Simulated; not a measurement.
These are the eigenvalues of the occupied orbitals of an atom or ion with whole-number occupations (hartree). All-electron calculation, Dirac Kohn-Sham, relativistic LDA (MacDonald-Vosko exchange, VWN5 correlation), spin-unpolarised, spherical densities, finite nucleus; Fermi nuclear charge, rms radius of each element as measured or else 0.836 A^(1/3) + 0.57 fm. Program: a radial shooting solver on a logarithmic mesh with Libxc functionals.

| orbital | eigenvalue |
|---|---|
| 1s1/2 | -6497.181 |
| 2s1/2 | -1320.430 |
| 2p1/2 | -1285.192 |
| 2p3/2 | -950.1755 |
| 3s1/2 | -367.1824 |
| 3p1/2 | -350.2306 |
| 3p3/2 | -269.5693 |
| 3d3/2 | -243.1803 |
| 3d5/2 | -228.7955 |
| 4s1/2 | -118.3535 |
| 4p1/2 | -110.1574 |
| 4p3/2 | -87.29187 |
| 4d3/2 | -74.52775 |
| 4d5/2 | -70.68526 |
| 4f5/2 | -53.85308 |
| 4f7/2 | -52.72387 |
| 5s1/2 | -44.97829 |
| 5p1/2 | -41.32922 |
| 5p3/2 | -34.57133 |
| 5d3/2 | -29.14002 |
| 5d5/2 | -28.08885 |
| 6s1/2 | -22.06118 |
| 5f5/2 | -21.47473 |

Which element is it, and in what charge state? The configuration may be excited.

Answer. Z = 109, meitnerium, charge +24: Mt24+ in [Xe] 4f14 5d10 5f(5/2: 6, 7/2: 0) 6s1. The list shows which subshells hold electrons but not how many an open one holds; the 1s level, -6497.2 hartree, gives Z - s = 114.0 by -(Z - s)^2/2, which with screening and relativity narrows Z to a few neighbours, and the depths of the outer levels then fix element, charge and occupations together.

Cost: the run behind this took 0.13 s of wall time on one thread (processor not recorded).
